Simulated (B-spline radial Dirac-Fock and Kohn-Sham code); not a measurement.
## Form factor and incoherent scattering function of At²⁹⁺

System: At²⁹⁺ in the configuration 1s2 2s2 2p6 3s2 3p6 3d10 4s2 4p6 4d10 4f10.

Input of the calculation (task.json; shells as n, l, electrons):

```json
{"items": [{
  "Z": 85,
  "q": 29,
  "cfg": [[1, 0, 2], [2, 0, 2], [2, 1, 6], [3, 0, 2], [3, 1, 6], [3, 2, 10], [4, 0, 2], [4, 1, 6], [4, 2, 10], [4, 3, 10]],
  "A": 210,
  "rrms": 5.5391,
  "do": ["scatter"],
  "s": [0.0, 0.05, 0.1, 0.15, 0.2, 0.25, 0.3, 0.35, 0.4, 0.45, 0.5, 0.6, 0.7, 0.8, 0.9, 1.0, 1.1, 1.2, 1.4, 1.6, 1.8, 2.0, 2.5, 3.0, 3.5, 4.0, 5.0, 6.0],
  "pz": [0, 0.1, 0.13, 0.18, 0.24, 0.33, 0.44, 0.6, 0.8, 1.1, 1.5, 2.0, 2.7, 3.6, 4.8, 6.5, 8.7, 12.0, 16.0, 21.0, 29.0],
  "hv_scatter": [1000, 5000, 8047.8, 10000, 17479.3, 30000, 100000, 500000]
}]}
```

Command: `python xray_run.py task.json out`

These are calculated numbers from a radial finite-basis atomic code; the model is Dirac-Fock orbitals of the configuration average with a finite nucleus. f₀ is the Fourier transform of the spherical electron density, S the Waller-Hartree incoherent function, and s = sin θ/λ. The electron scattering factor follows from the Mott-Bethe formula f_e = 0.023934 Å⁻¹·(Z − f₀)/s².

```
s (Å⁻¹)      f₀       S  f_e (Å)
      0  56.000   0.000        –
   0.05  55.905   0.069  278.542
    0.1  55.622   0.274   70.312
   0.15  55.156   0.610   31.746
    0.2  54.513   1.071   18.242
   0.25  53.702   1.647   11.985
    0.3  52.736   2.326    8.580
   0.35  51.629   3.095    6.520
    0.4  50.396   3.941    5.176
   0.45  49.053   4.850    4.249
    0.5  47.619   5.807    3.579
    0.6  44.545   7.816    2.690
    0.7  41.317   9.876    2.134
    0.8  38.065  11.917    1.755
    0.9  34.902  13.894    1.480
      1  31.917  15.780    1.270
    1.1  29.172  17.569    1.104
    1.2  26.706  19.260    0.969
    1.4  22.650  22.385    0.761
    1.6  19.672  25.224    0.611
    1.8  17.543  27.822    0.498
      2  15.995  30.193    0.413
    2.5  13.306  35.131    0.275
      3  11.079  38.780    0.197
    3.5   9.071  41.495    0.148
      4   7.459  43.604    0.116
      5   5.539  46.721    0.076
      6   4.635  48.907    0.053
```

f₀ starts at the number of electrons, 56, and has fallen to half at s ≈ 1.15 Å⁻¹. The sum of ⟨r²⟩ over the electrons is 5.149 bohr². For an ion f_e diverges as s goes to zero, because of the net charge.
